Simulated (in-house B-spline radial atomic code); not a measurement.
The outermost shell (largest non-relativistic mean radius) with and without relativity; Dirac values are averaged over j. Computed with a radial B-spline atomic code at the basis-set limit: non-relativistic Hartree-Fock and Dirac-Hartree-Fock, averages of the configuration (point nuclei without relativity, finite nuclei with it).

For ions that NIST doesn't list, the configuration is carried over from the isoelectronic series.

```json
{"ion": "Lr4+", "configuration": "[Rn] 5f13", "outermost shell": "6p", "radius non-relativistic (bohr)": "1.5503", "radius Dirac (bohr)": "1.4292", "radius change (%)": "-7.8132", "level non-relativistic (eV)": "-72.339", "level Dirac (eV)": "-80.115", "spin-orbit splitting (eV)": "22.041"}
{"ion": "Rf4+", "configuration": "[Rn] 5f14", "outermost shell": "6p", "radius non-relativistic (bohr)": "1.5333", "radius Dirac (bohr)": "1.4089", "radius change (%)": "-8.1095", "level non-relativistic (eV)": "-73.123", "level Dirac (eV)": "-81.419", "spin-orbit splitting (eV)": "23.395"}
{"ion": "Db4+", "configuration": "[Rn] 5f14 6d1", "outermost shell": "6d", "radius non-relativistic (bohr)": "1.9145", "radius Dirac (bohr)": "1.9684", "radius change (%)": "2.817", "level non-relativistic (eV)": "-45.277", "level Dirac (eV)": "-43.024", "spin-orbit splitting (eV)": "1.3767"}
{"ion": "Sg4+", "configuration": "[Rn] 5f14 6d2", "outermost shell": "6d", "radius non-relativistic (bohr)": "1.8424", "radius Dirac (bohr)": "1.8914", "radius change (%)": "2.6609", "level non-relativistic (eV)": "-47.510", "level Dirac (eV)": "-45.172", "spin-orbit splitting (eV)": "1.6539"}
{"ion": "Bh4+", "configuration": "[Rn] 5f14 6d3", "outermost shell": "?", "radius non-relativistic (bohr)": "?", "radius Dirac (bohr)": "?", "radius change (%)": "?", "level non-relativistic (eV)": "?", "level Dirac (eV)": "?", "spin-orbit splitting (eV)": "?"}
{"ion": "Hs4+", "configuration": "[Rn] 5f14 6d4", "outermost shell": "6d", "radius non-relativistic (bohr)": "1.7175", "radius Dirac (bohr)": "1.7584", "radius change (%)": "2.384", "level non-relativistic (eV)": "-51.950", "level Dirac (eV)": "-49.452", "spin-orbit splitting (eV)": "2.2692"}
{"ion": "Mt4+", "configuration": "[Rn] 5f14 6d5", "outermost shell": "6d", "radius non-relativistic (bohr)": "1.6627", "radius Dirac (bohr)": "1.7004", "radius change (%)": "2.2625", "level non-relativistic (eV)": "-54.164", "level Dirac (eV)": "-51.588", "spin-orbit splitting (eV)": "2.6081"}
{"ion": "Ds4+", "configuration": "[Rn] 5f14 6d5 7s1", "outermost shell": "?", "radius non-relativistic (bohr)": "?", "radius Dirac (bohr)": "?", "radius change (%)": "?", "level non-relativistic (eV)": "?", "level Dirac (eV)": "?", "spin-orbit splitting (eV)": "?"}
{"ion": "Rg4+", "configuration": "[Rn] 5f14 6d5 7s2", "outermost shell": "?", "radius non-relativistic (bohr)": "?", "radius Dirac (bohr)": "?", "radius change (%)": "?", "level non-relativistic (eV)": "?", "level Dirac (eV)": "?", "spin-orbit splitting (eV)": "?"}
{"ion": "Cn4+", "configuration": "[Rn] 5f14 6d6 7s2", "outermost shell": "7s", "radius non-relativistic (bohr)": "2.5322", "radius Dirac (bohr)": "2.0629", "radius change (%)": "-18.534", "level non-relativistic (eV)": "-42.754", "level Dirac (eV)": "-54.095", "spin-orbit splitting (eV)": "-"}
```

Problem. Fill in the row of Bh4+.

Solution. outermost shell: 6d; radius non-relativistic (bohr): 1.7771; radius Dirac (bohr): 1.8218; radius change (%): 2.5164; level non-relativistic (eV): -49.733; level Dirac (eV): -47.314; spin-orbit splitting (eV): 1.9514.

Problem. Fill in the row of Ds4+.

Solution. outermost shell: 7s; radius non-relativistic (bohr): 2.6781; radius Dirac (bohr): 2.1973; radius change (%): -17.952; level non-relativistic (eV): -40.076; level Dirac (eV): -50.112.

Problem. Fill in the row of Rg4+.

Solution. outermost shell: 7s; radius non-relativistic (bohr): 2.5769; radius Dirac (bohr): 2.1188; radius change (%): -17.78; level non-relativistic (eV): -41.967; level Dirac (eV): -52.383.

Time and hardware: 20 timed runs behind this took 0.1 to 2.2 s of wall time each (median 0.89 s), on one thread (processor not recorded).
